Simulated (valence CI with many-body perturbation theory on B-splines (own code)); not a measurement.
# E1 line list for Ts84+

Calculated by valence CI with perturbative core correlation (CI+MBPT): five valence electrons over a frozen Dirac-Fock core [Ar] 3d10, a basis of 11 s, 11 p, 10 d, 8 f, 5 g, 2 h functions for each j, with the one-electron correlation potential Σ1, the two-electron term Σ2, the three-electron term Σ3, Breit, model QED; selected CI, second order for the rest, scaled by the run's own slope (own B-spline code, finite nucleus).

The last digits are not significant, and no measured levels were compared; by estimate large intervals hold to a few tenths of a per cent, small ones and those within an open d or f shell to about a per cent. Among the levels kept, up to 2300 cm⁻¹ of a level comes from second order outside the variational space, and about a tenth of that is noise between levels of different J, which matters for small intervals. The start configuration was taken from a lighter ion of the sequence.

Lines 51 to 100 of 600 in falling wavelength, among levels below 2735.3 eV, chosen from the strongest by gf and those to the six lowest levels. Wavelengths and rates use the calculated energies. Electric multipoles are in the length gauge, E1 and E2 with the static RPA response of the core. Weak lines are less certain than strong ones. Lines between different terms over intervals too small for the method are left out, as are lines whose strength nearly cancels. The highest levels of a list are the least certain.

Levels are named by their leading jj configuration (3d3/2^4 stands for four electrons in 3d with j = 3/2), which in mixed levels can hold well under half, so a name can repeat and another be missing. Letters in brackets count levels of one name in rising energy.

| λ vac (nm) | Upper | Lower | A (s⁻¹) | S (a.u.) with core polarisation | S without |
| --- | --- | --- | --- | --- | --- |
| 5.548 | (4s 4p1/2^2 4p3/2 4f5/2) J=7/2 [a] | (4s^2 4p1/2 4p3/2 4f5/2) J=5/2 [a] | 2.40e+10 | 1.62e-02 | 1.69e-02 |
| 5.547 | (4s 4p1/2^2 4d3/2 4d5/2) J=7/2 [a] | (4s^2 4p1/2 4d3/2 4d5/2) J=7/2 [a] | 4.30e+10 | 2.90e-02 | 3.04e-02 |
| 5.542 | (4s 4p1/2^2 4p3/2 4f5/2) J=5/2 [a] | (4s^2 4p1/2 4p3/2 4f5/2) J=7/2 [a] | 3.87e+10 | 1.95e-02 | 2.05e-02 |
| 5.541 | (4s 4p1/2^2 4p3/2 4f5/2) J=7/2 [a] | (4s^2 4p1/2 4p3/2 4f5/2) J=7/2 [a] | 4.33e+10 | 2.91e-02 | 3.05e-02 |
| 5.540 | (4s 4p1/2^2 4p3/2 4d3/2) J=5/2 [a] | (4s^2 4p1/2 4p3/2 4d3/2) J=5/2 [a] | 4.52e+10 | 2.28e-02 | 2.39e-02 |
| 5.538 | (4s 4p1/2^2 4p3/2 4f7/2) J=3/2 | (4s^2 4p1/2 4p3/2 4f7/2) J=5/2 [b] | 8.06e+10 | 2.70e-02 | 2.83e-02 |
| 5.529 | (4s 4p1/2^2 4p3/2^2) J=5/2 | (4s^2 4p1/2 4p3/2^2) J=3/2 | 5.19e+10 | 2.60e-02 | 2.73e-02 |
| 5.529 | (4s 4p1/2^2 4d3/2 4f5/2) J=5/2 [a] | (4s^2 4p1/2 4d3/2 4f5/2) J=5/2 [a] | 5.55e+10 | 2.78e-02 | 2.91e-02 |
| 5.528 | (4s 4p1/2^2 4p3/2 4f5/2) J=1/2 | (4s^2 4p1/2 4p3/2 4f5/2) J=3/2 [a] | 6.60e+10 | 1.10e-02 | 1.15e-02 |
| 5.527 | (4s 4p1/2^2 4d3/2 4f7/2) J=7/2 | (4s^2 4p1/2 4d3/2 4f7/2) J=7/2 [a] | 4.20e+10 | 2.80e-02 | 2.94e-02 |
| 5.527 | (4s 4p1/2^2 4d3/2 4f7/2) J=9/2 | (4s^2 4p1/2 4d3/2 4f7/2) J=7/2 [a] | 3.92e+10 | 3.26e-02 | 3.41e-02 |
| 5.526 | (4s 4p1/2^2 4p3/2 4d3/2) J=7/2 | (4s^2 4p1/2 4p3/2 4d3/2) J=7/2 | 4.73e+10 | 3.15e-02 | 3.30e-02 |
| 5.525 | (4s 4p1/2^2 4p3/2 4f5/2) J=7/2 [b] | (4s^2 4p1/2 4d3/2 4d5/2) J=7/2 [b] | 2.79e+10 | 1.86e-02 | 1.95e-02 |
| 5.521 | (4s 4p1/2^2 4p3/2 4f7/2) J=5/2 [a] | (4s^2 4p1/2 4p3/2 4f7/2) J=7/2 [b] | 3.62e+10 | 1.80e-02 | 1.89e-02 |
| 5.520 | (4s 4p1/2^2 4p3/2 4d3/2) J=3/2 [a] | (4s^2 4p1/2 4p3/2 4d3/2) J=5/2 [a] | 3.84e+10 | 1.27e-02 | 1.34e-02 |
| 5.508 | (4s 4p1/2^2 4p3/2 4d5/2) J=5/2 [a] | (4s^2 4p1/2 4p3/2 4d5/2) J=3/2 [a] | 5.59e+10 | 2.77e-02 | 2.90e-02 |
| 5.499 | (4s 4p1/2^2 4d3/2 4d5/2) J=9/2 | (4s^2 4p1/2 4d3/2 4d5/2) J=9/2 | 4.71e+10 | 3.86e-02 | 4.05e-02 |
| 5.498 | (4s 4p1/2^2 4p3/2 4d5/2) J=7/2 [b] | (4s^2 4p1/2 4p3/2 4d5/2) J=5/2 [b] | 2.83e+10 | 1.86e-02 | 1.95e-02 |
| 5.495 | (4s 4p1/2^2 4d5/2^2) J=1/2 | (4s^2 4p1/2 4d5/2^2) J=1/2 | 1.15e+11 | 1.88e-02 | 1.98e-02 |
| 5.488 | (4s 4p1/2^2 4d3/2 4f7/2) J=7/2 | (4s^2 4p1/2 4d3/2 4f7/2) J=9/2 [a] | 4.27e+10 | 2.79e-02 | 2.92e-02 |
| 5.488 | (4s 4p1/2^2 4d3/2 4f7/2) J=9/2 | (4s^2 4p1/2 4d3/2 4f7/2) J=9/2 [a] | 5.33e+10 | 4.35e-02 | 4.56e-02 |
| 5.481 | (4s 4p1/2^2 4d3/2 4f7/2) J=5/2 | (4s^2 4p1/2 4d3/2 4f7/2) J=5/2 [a] | 4.00e+10 | 1.95e-02 | 2.05e-02 |
| 5.469 | (4s 4p1/2^2 4d3/2 4d5/2) J=5/2 [a] | (4s^2 4p1/2 4d3/2 4d5/2) J=7/2 [a] | 3.59e+10 | 1.74e-02 | 1.82e-02 |
| 5.463 | (4s 4p1/2^2 4d3/2 4f5/2) J=7/2 [a] | (4s^2 4p1/2 4d3/2 4f5/2) J=9/2 | 9.56e+10 | 6.15e-02 | 6.45e-02 |
| 5.437 | (4s 4p1/2^2 4p3/2 4d5/2) J=1/2 | (4s^2 4p1/2 4p3/2 4d5/2) J=3/2 [b] | 9.67e+10 | 1.54e-02 | 1.61e-02 |
| 5.421 | (4s 4p1/2^2 4d3/2 4d5/2) J=9/2 | (4s^2 4p1/2 4d3/2 4d5/2) J=7/2 [a] | 1.37e+10 | 1.08e-02 | 1.13e-02 |
| 5.420 | (4s 4p1/2^2 4p3/2 4f7/2) J=5/2 [a] | (4s^2 4p1/2 4p3/2 4f7/2) J=5/2 [a] | 2.42e+10 | 1.14e-02 | 1.20e-02 |
| 5.399 | (4s 4p1/2^2 4d3/2 4f5/2) J=5/2 [b] | (4s^2 4p1/2 4d3/2 4f5/2) J=7/2 [a] | 7.28e+10 | 3.39e-02 | 3.55e-02 |
| 5.391 | (4s 4p1/2^2 4p3/2 4d5/2) J=3/2 [b] | (4s^2 4p1/2 4p3/2 4d5/2) J=1/2 | 4.80e+10 | 1.49e-02 | 1.56e-02 |
| 5.390 | (4s 4p1/2^2 4p3/2 4f7/2) J=5/2 [a] | (4s^2 4p1/2 4p3/2 4f7/2) J=7/2 [a] | 3.19e+10 | 1.48e-02 | 1.55e-02 |
| 5.385 | (4s 4p1/2^2 4d3/2^2) J=5/2 | (4s^2 4p1/2 4d3/2^2) J=5/2 | 6.58e+10 | 3.04e-02 | 3.19e-02 |
| 5.370 | (4s 4p1/2^2 4p3/2^2) J=1/2 | (4s^2 4p1/2 4p3/2^2) J=1/2 | 1.16e+11 | 1.77e-02 | 1.85e-02 |
| 5.368 | (4s 4p1/2^2 4d3/2 4f7/2) J=5/2 | (4s^2 4p1/2 4d3/2 4f7/2) J=7/2 [a] | 2.55e+10 | 1.17e-02 | 1.22e-02 |
| 5.359 | (4s 4p1/2^2 4p3/2 4f5/2) J=3/2 [b] | (4s^2 4p1/2 4p3/2 4f5/2) J=1/2 | 4.23e+10 | 1.29e-02 | 1.35e-02 |
| 5.354 | (4s 4p1/2^2 4p3/2 4d5/2) J=3/2 [b] | (4s^2 4p1/2 4p3/2 4d5/2) J=3/2 [b] | 6.54e+10 | 1.98e-02 | 2.08e-02 |
| 5.335 | (4s 4p1/2^2 4d5/2^2) J=3/2 | (4s^2 4p1/2 4d5/2^2) J=5/2 | 1.03e+11 | 3.10e-02 | 3.25e-02 |
| 5.315 | (4s 4p1/2^2 4p3/2 4d5/2) J=3/2 [a] | (4s^2 4p1/2 4p3/2 4d5/2) J=5/2 [a] | 8.70e+10 | 2.58e-02 | 2.71e-02 |
| 5.276 | (4s 4p1/2^2 4d3/2 4d5/2) J=5/2 [b] | (4s^2 4p1/2 4d3/2 4d5/2) J=3/2 [a] | 2.47e+10 | 1.07e-02 | 1.12e-02 |
| 5.264 | (4s 4p1/2^2 4p3/2 4f7/2) J=5/2 [b] | (4s^2 4p1/2 4p3/2 4f7/2) J=3/2 | 7.88e+10 | 3.41e-02 | 3.56e-02 |
| 5.264 | (4s 4p1/2^2 4d3/2 4f5/2) J=7/2 [b] | (4s^2 4p1/2 4d3/2 4f5/2) J=7/2 [a] | 5.09e+10 | 2.93e-02 | 3.07e-02 |
| 5.250 | (4s 4p1/2^2 4d5/2^2) J=7/2 | (4s^2 4p1/2 4d5/2^2) J=9/2 | 1.05e+11 | 5.99e-02 | 6.28e-02 |
| 5.241 | (4s 4p1/2^2 4d3/2 4d5/2) J=7/2 [b] | (4s^2 4p1/2 4d3/2 4d5/2) J=9/2 | 8.19e+10 | 4.65e-02 | 4.88e-02 |
| 5.234 | (4s 4p1/2^2 4p3/2 4f5/2) J=3/2 [b] | (4s^2 4p1/2 4p3/2 4f5/2) J=3/2 [b] | 3.50e+10 | 9.91e-03 | 1.04e-02 |
| 5.225 | (4s 4p1/2^2 4p3/2 4d5/2) J=7/2 [a] | (4s^2 4p1/2 4p3/2 4d5/2) J=9/2 | 4.30e+10 | 2.42e-02 | 2.54e-02 |
| 5.220 | (4s 4p1/2^2 4p3/2 4f7/2) J=5/2 [b] | (4s^2 4p1/2 4p3/2 4f7/2) J=5/2 [b] | 6.97e+10 | 2.94e-02 | 3.08e-02 |
| 5.204 | (4s 4p1/2^2 4d3/2 4f5/2) J=9/2 | (4s^2 4p1/2 4d3/2 4f5/2) J=9/2 | 6.75e+10 | 4.69e-02 | 4.92e-02 |
| 5.169 | (4s 4p1/2^2 4d5/2^2) J=7/2 | (4s^2 4p1/2 4d5/2^2) J=7/2 | 3.78e+10 | 2.06e-02 | 2.16e-02 |
| 5.150 | (4s 4p1/2^2 4p3/2 4f7/2) J=7/2 [b] | (4s^2 4p1/2 4p3/2 4f7/2) J=9/2 [b] | 8.70e+10 | 4.69e-02 | 4.91e-02 |
| 5.147 | (4s 4p1/2^2 4p3/2 4f5/2) J=7/2 [b] | (4s^2 4p1/2 4p3/2 4f5/2) J=9/2 | 1.11e+11 | 5.95e-02 | 6.24e-02 |
| 5.139 | (4s 4p1/2^2 4p3/2 4d5/2) J=5/2 [b] | (4s^2 4p1/2 4p3/2 4d5/2) J=7/2 [b] | 1.14e+11 | 4.58e-02 | 4.80e-02 |

Time and hardware: the run behind this took 4.7 min (wall time) on one thread of Arm Neoverse V1. The host was shared with other jobs, which can slow a run.
